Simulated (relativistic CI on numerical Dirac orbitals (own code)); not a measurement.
# Line list: Forbidden lines, Ac XXII

These numbers are calculated, not measured: Dirac-Coulomb-Breit CI, orbitals from a KLI potential per configuration, model QED (radiative potential, 1s self-energy scaled to tabulated hydrogen-like ionisation energies), unscaled Slater integrals (own radial code, finite nucleus).

Configuration list (outside the closed core [Kr] 4d10): 4f14 5s2 5p6, 4f14 5s2 5p5 5d, 4f14 5s 5p6 5d, 4f14 5s2 5p5 5f, 4f14 5s 5p6 5f, 4f14 5s2 5p5 5g, 4f14 5s2 5p5 6s, 4f14 5s 5p6 5g, 4f14 5s2 5p5 6p, 4f13 5s2 5p6 5d, 4f14 5s2 5p5 6d, 4f14 5s 5p6 6s, 4f14 5s 5p6 6p, 4f14 5s2 5p5 7s, 4f14 5s2 5p5 6f, 4f14 5s2 5p5 7p, 4f14 5p6 5d2, 4f14 5p5 5d3, 4f14 5p5 5d2 5f, 4f14 5p5 5d2 5g, 4f14 5p5 5d2 6s, 4f14 5p6 5f2, 4f14 5p5 5d 5f2, 4f14 5p5 5f3, 4f14 5p5 5f2 5g, 4f14 5p5 5f2 6s, 4f14 5p6 5g2, 4f14 5p5 5d 5g2, 4f14 5p5 5f 5g2, 4f14 5p5 5g3, 4f14 5p5 5g2 6s. Double excitations out of closed p, d and f shells are left out; levels of such configurations are missing from the list, as are those of other unlisted configurations, and high levels can miss mixing partners. These lack a partner that the ground configuration has and come out too high: 4f14 5s2 5p5 6p, 4f13 5s2 5p6 5d, 4f14 5s2 5p5 6d, 4f14 5s2 5p5 7s, 4f14 5s2 5p5 6f.

| λ vac (Å) | Lower | Upper | Type | A (s⁻¹) | gf | Branching (%) |
| --- | --- | --- | --- | --- | --- | --- |
| 54.030 | 4f14 5s 5p6 5d 3D_1 [14] | 4f14 5p6 5d2 3P_1 [132] | E2 | 8.04e+07 | 1.06e-04 | n/a |
| 54.735 | 4f14 5s 5p6 5d 3D_1 [14] | 4f14 5p6 5d2 3F_3 [127] | E2 | 3.41e+07 | 1.07e-04 | n/a |
| 55.456 | 4f14 5s 5p6 5d 3D_2 [15] | 4f14 5p6 5d2 3F_3 [127] | E2 | 7.53e+07 | 2.43e-04 | n/a |
| 56.073 | 4f14 5s 5p6 5d 1D_2 [27] | 4f14 5p6 5d2 1S_0 [136] | E2 | 1.60e+08 | 7.54e-05 | n/a |
| 56.217 | 4f14 5s 5p6 5d 3D_3 [18] | 4f14 5p6 5d2 3P_1 [132] | E2 | 5.40e+07 | 7.67e-05 | n/a |
| 56.316 | 4f14 5s 5p6 5d 3D_2 [15] | 4f14 5p6 5d2 3P_0 [125] | E2 | 1.43e+08 | 6.78e-05 | n/a |
| 56.734 | 4f14 5s 5p6 5d 3D_1 [14] | 4f14 5p6 5d2 3F_2 [122] | E2 | 5.28e+07 | 1.27e-04 | n/a |
| 56.982 | 4f14 5s 5p6 5d 3D_3 [18] | 4f14 5p6 5d2 3F_3 [127] | E2 | 3.23e+07 | 1.10e-04 | n/a |
| 57.509 | 4f14 5s 5p6 5d 3D_2 [15] | 4f14 5p6 5d2 3F_2 [122] | E2 | 7.55e+07 | 1.87e-04 | n/a |
| 57.550 | 4f14 5s 5p6 5d 1D_2 [27] | 4f14 5p6 5d2 3P_2 [135] | E2 | 1.18e+08 | 2.92e-04 | n/a |
| 58.449 | 4f14 5s2 5p5 5f 3D_1 [24] | 4f14 5p6 5d2 3P_1 [132] | E2 | 3.82e+07 | 5.87e-05 | n/a |
| 59.276 | 4f14 5s2 5p5 5f 3D_1 [24] | 4f14 5p6 5d2 3F_3 [127] | E2 | 1.61e+07 | 5.92e-05 | n/a |
| 59.417 | 4f14 5s 5p6 5d 3D_3 [26] | 4f14 5p6 5d2 3P_1 [132] | E2 | 4.56e+07 | 7.24e-05 | n/a |
| 59.850 | 4f14 5s 5p6 5d 1D_2 [22] | 4f14 5p6 5d2 3P_0 [125] | E2 | 7.14e+07 | 3.84e-05 | n/a |
| 60.271 | 4f14 5s 5p6 5d 3D_3 [26] | 4f14 5p6 5d2 3F_3 [127] | E2 | 2.71e+07 | 1.03e-04 | n/a |
| 60.813 | 4f14 5s 5p6 5d 1D_2 [27] | 4f14 5p6 5d2 3F_3 [127] | E2 | 2.26e+07 | 8.75e-05 | n/a |
| 67.928 | 4f14 5s2 5p5 5d 3D°_2 [5] | 4f13 5s2 5p6 5d 3G°_4 [43] | E2 | 2.84e+06 | 1.77e-05 | 10.1 |
| 68.351 | 4f14 5s2 5p5 5d 3F°_3 [4] | 4f13 5s2 5p6 5d 3H°_5 [41] | E2 | 3.21e+06 | 2.48e-05 | 7.2 |
| 109.08 | 4f14 5s2 5p5 5d 3D°_2 [5] | 4f14 5s2 5p5 6s 3P°_2 [16] | E2 | 5.04e+06 | 4.50e-05 | 17.1 |
| 114.91 | 4f14 5s2 5p5 5d 3F°_4 [6] | 4f14 5s2 5p5 6s 3P°_2 [16] | E2 | 1.00e+07 | 9.94e-05 | 34.2 |

Terms are leading LS components. Brackets give the number of a level in order of energy, since labels repeat. The list gives strong lines, with weight on those to low levels, among the lowest 246 of 5916 levels, so that lines to higher ones, which can be the strongest, are missing. Levels whose partners in the same complex of configurations lie outside the list can be far off, and so can their lines. Rates are taken at the computed energies, electric ones in the length gauge.

At this charge energies of transitions that change n are usually good to better than 1 %, and those within a shell (Δn = 0) to a few per cent.

LS names give the leading component of a level, which can be under half, so a name can repeat, a term be missing and a line seem to break the LS rules.

The calculation behind this needed 6 s on one thread of AMD EPYC 7R13 (Zen 3). The host was shared with other jobs, which can slow a run.
